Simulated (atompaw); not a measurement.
## PBE PAW (atompaw) dataset for La (Z = 57), scalar-relativistic all-electron reference.

The input file (atompaw 4.2.0.5):

```
La 57
GGA-PBE scalarrelativistic loggrid 2001 logderivrange -4 5 226
6 6 5 4 0 0
6 1 0
5 2 1
4 3 0
0 0 0
c
c
c
c
c
v
c
c
c
v
v
c
c
v
v
3
3.00 2.85 2.65 1.60
y
0.5
n
n
y
0.1
n
y
0.05
n
bloechl besselshape
4 0 ultrasoft
PWSCFOUT
UPFDX 0.0125d0 UPFXMIN -7.d0 UPFZMESH 57.d0
END
```

Command:

```bash
atompaw < La.input > La.log
```

Output (summary file):

```
[... start of the log left out ...]
         rc =    3.0002549468383508
        irc =         1512
   rc_shape =    2.8624997857512158
    rc_vloc =    2.6586935749087521
    rc_core =    1.6067821800160784
   Vloc: Non norm-conserving form with l= 4;e=   0.0000E+00
   Projector type: Bloechl + Gram-Schmidt ortho.
   Bessel compensation charge shape zeroed at   2.8625E+00

 Number of basis functions     8
 No.   n  nodes  l      Energy         Cp coeff         Occ
  1    6    5    0   -0.2704480E+00 -0.2453073E+02  0.2000000E+01
  2  999    6    0    0.5000000E+00 -0.4764970E+01  0.0000000E+00
  3    5    3    1   -0.1646400E+01 -0.8052754E+00  0.6000000E+01
  4    6    4    1   -0.9935295E-01 -0.1614066E+01  0.0000000E+00
  5    5    2    2   -0.2271392E+00 -0.8689225E+00  0.1000000E+01
  6  999    3    2    0.1000000E+00  0.1368154E+02  0.0000000E+00
  7    4    0    3   -0.3193472E+00  0.8942407E+01  0.0000000E+00
  8  999    1    3    0.5000000E-01  0.1305766E+02  0.0000000E+00

 Eigenvalues of overlap operator (in the basis of projectors):
    1       -3.46465631E-02
    2        8.79493861E-03
    3        7.26264482E-01
    4        1.54768318E+00
    5        1.86319215E+00
    6        8.03534268E+00
    7        4.02416617E+01
    8        5.24836681E+01

The overlap operator has at least one negative eigenvalue!
It might be not positive definite...
Program is stopping.
This probably means that your projectors are too similar
or that your PAW basis is incomplete.
Advice: try to change your input parameters (f.i. : reference energies).
```

The run stopped because the overlap operator built from these waves and projectors is not positive definite.

The run took about 7.8 s on one core of a shared server CPU.
